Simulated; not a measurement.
Reaction (formal exchange of groups at the Si–N bond): `N=C[Si](N)(O)F` + SiH₄ → `N=C[Si](O)(F)[SiH3]` + NH₃

Isolated molecules relaxed with PBE0-D4/def2-TZVP; ΔE leaves out vibrations. CCSD(T)/CBS adds triple-zeta CCSD(T) − MP2 to the extrapolated MP2 energy (def2 sets, frozen cores). This one scheme is used for every species. Functionals use def2-TZVPP. One conformer a species, not always the lowest.

(1) Is it downhill or uphill in electronic energy at CCSD(T)/CBS, and by how much? (An estimate is asked.)

(2) What do these levels give: PBE-D4, PBE0-D4, r2SCAN, PBE0, CCSD(T)/def2-TZVPP, CCSD/CBS(def2)? (Estimate.)

Largest T1 diagnostic among the species: 0.013.

## Answers

(1) The calculation gave: Uphill: ΔE = +85.9 kJ/mol.

(2) Computed: PBE-D4 65.8, PBE0-D4 74.5, r2SCAN 84.0, PBE0 75.9, CCSD(T)/def2-TZVPP 87.9, CCSD/CBS(def2) 89.1 kJ/mol.

From PBE to PBE0 (25 % exact exchange), in def2-TZVPP and without D4, ΔE moves by +8.9 kJ/mol. In def2-TZVPP, CCSD(T) changes the Hartree–Fock value by −19.3 kJ/mol (the triples alone add −3.2 kJ/mol) and MP2 changes it by −13.5 kJ/mol.

Wall times of runs on species here: PBE0-D4/def2-TZVP relaxation (4 runs), 2 to 58 s each. They ran on 2 to 4 threads of AMD EPYC 7R13 or Arm Neoverse V1 (where recorded), plus one NVIDIA H100 GPU for one of the runs. Some shared hosts and GPUs; development build.
